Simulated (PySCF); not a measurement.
Predicted microwave data (B3LYP/def2-SVPD in PySCF (dipole) on a GFN2-xTB geometry, gas phase) for one isomer of C8H7N:

| Property | Result |
| --- | --- |
| Rotational constants | A = 7862, B = 768.3, C = 699.9 MHz |
| Dipole components | \|μa\| = 0.27 D, \|μb\| = 0.32 D, \|μc\| = 0.00 D |
| Inertial defect | 0.00 u·Å² |
| κ | -0.98 |

**Question.** Which structure is it? (One computed conformer of each.)
A. `CC1=CC=CC=C1C#N` (ortho-tolunitrile)
B. `[CH:1]#[C:2]/[CH:3]=[CH:4]/[n:5]1[cH:6][cH:7][cH:8][cH:9]1` with C3–C4–N5–C6 180°
C. `Cc1cccc(C#N)c1` (meta-tolunitrile)
D. `[CH2:1]=[C:2]=[CH:3][c:4]1[cH:5][cH:6][cH:7][cH:8][n:9]1` with C2–C3–C4–C5 0°

**Answer.** B. It is C#C/C=C/n1cccc1, a near-prolate asymmetric top, point group Cs. The candidates at the same level (rigid rotor, commonest isotopes):

```csv
SMILES,A (MHz),B (MHz),C (MHz),μa (D),μb (D),μc (D),Δ (u·Å²),point group,rotor
Cc1ccccc1C#N,2927,1527,1010,4.22,1.09,0.00,-3.10,Cs,asymmetric top
C#C/C=C/n1cccc1,7862,768.3,699.9,0.27,0.32,0.00,0.00,Cs,near-prolate asymmetric top
Cc1cccc(C#N)c1,3347,1219,898.6,4.88,1.08,0.04,-3.12,–,asymmetric top
C=C=Cc1ccccn1,4773,1037,856.7,0.03,2.11,0.00,-3.38,Cs,near-prolate asymmetric top
```

`Cc1ccccc1C#N` has B 99 % too high; `C=C=Cc1ccccn1` has A 39 % too low; `Cc1cccc(C#N)c1` has B 59 % too high. In the right answer the mirror of this Cs structure is the ab plane, so μc vanishes by symmetry. No structure here is proved a minimum.

Timing: 4 timed runs behind this (TDDFT B3LYP/def2-SVPD; inputs of 16 atoms) took 34 to 45 s of wall time each, on one thread (processor not recorded).
